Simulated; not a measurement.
Program: an electronic-structure code. Geometries: PBE0-D4/def2-TZVP. ΔE: electronic, gas phase. CCSD(T)/CBS is the MP2 limit (def2-TZVPP, def2-QZVPP) plus CCSD(T) − MP2 in def2-TZVPP, frozen cores. DFT in def2-TZVPP. For Ga, Li outer-core shells are correlated without core-valence functions, which leaves a few kJ/mol of doubt a bond. Scalar relativity is left out up to krypton. Each species was taken in one conformer, which may not be the lowest.

Reaction (cleavage of the Si–Ga bond): `C[Si](C)(C)[GaH2]` + `[Li][OH]` → `[Li][O][Si](C)(C)C` + `[GaH3]`

CCSD(T)/CBS gives -30.9 kcal/mol.

Q: Another level gave -33.0 kcal/mol. Which?
A. BHLYP-D4/def2-TZVPP
B. PBE-D4/def2-TZVPP
C. BLYP/def2-TZVPP
D. LDA (SPW92)/def2-TZVPP

A: A. BHLYP-D4 -33.0, PBE-D4 -25.7, LDA (SPW92) -28.0, BLYP -29.3 kcal/mol.

Largest T1 diagnostic among the species: 0.013.

At CCSD(T), def2-SVP lies −2.9 kcal/mol from the extrapolated value and def2-TZVPP −1.5 kcal/mol. Leaving LDA and LC-ωPBE aside and taking each functional with its dispersion term where it has one, the values, not all of them listed here, spread over 8.8 kcal/mol, from B97M-V to PBE-D4. LDA lies −1.8 kcal/mol from PBE without D4. The D4 term adds +0.8 kcal/mol with B3LYP and +0.5 kcal/mol with PBE0; it sums over pairs of atoms, weighted by their polarisabilities, and B3LYP, whose exchange is more repulsive, gets the larger term.

B3LYP here is the variant with VWN-RPA as its local correlation; programs differ in this.

CCSD(T)/CBS has its own doubt, a few kJ/mol and more with outer-core shells, so smaller differences from it don't rank the levels.

Wall-clock times of runs on species here (3 to 16 atoms): PBE-D4/def2-TZVPP single point (4 runs), 0.71 to 8 s each on 2 threads, plus one NVIDIA H100 GPU for 2 of the runs; CCSD(T)/def2-QZVPP single point (2 runs), 3.2 to 29 s each on 2 threads. The processor was AMD EPYC 7R13 (where recorded). Some hosts and some GPUs were shared, and the program was a development build.
